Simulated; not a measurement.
The numbers below are computed, except where a source is named.
Valence configurations of Bk IV (all share [Rn]). Code: a radial shooting solver on a logarithmic mesh with Libxc functionals. Model: Dirac Kohn-Sham, LDA (Slater exchange, Perdew-Wang correlation), spin-unpolarised, spherical densities, finite nucleus; open shells fill j = l - 1/2 first; Fermi nuclear charge, rms radius 5.82 fm (estimated from 0.836 A^(1/3) + 0.57 fm). Energies are relative to 5f8; eigenvalues in eV.

valence              E (eV)  e(5f5/2)  e(5f7/2)  e(6d3/2)  e(7p1/2)  e(7s1/2)
5f8                   0.000   -32.401   -30.829         -         -         -
5f7.5 7p0.5           6.675   -35.967   -34.345         -   -19.887         -
5f7.5 7s0.5           4.047   -35.509   -33.888         -         -   -24.833
5f7 6d1               8.027   -36.568   -34.908   -25.598         -         -
5f5.5 6d2 7p0.5      29.793   -44.754         -   -28.955   -21.177         -
5f7 6d0.5 7s0.5       8.520   -37.636   -35.971   -26.361         -   -25.294
5f6 6d1 7s1          20.424   -43.125         -   -28.621         -   -26.680
5f6 7s2              22.606   -45.383         -         -         -   -27.708
5f6 6d0.5 7s1 7p0.5  24.301   -44.689         -   -29.722   -21.761   -27.462
5f4 6d2.5 7s1 7p0.5  60.626   -54.160         -   -32.710   -22.832   -28.908

NIST lists [Rn] 5f8 as the ground configuration; this level of theory agrees among the configurations tried. The energies are those of spherical spin-averaged densities, not of single terms.

Time and hardware: 10 timed runs behind this needed 0.18 to 0.21 s of wall time each (median 0.2 s), on one thread (processor not recorded).
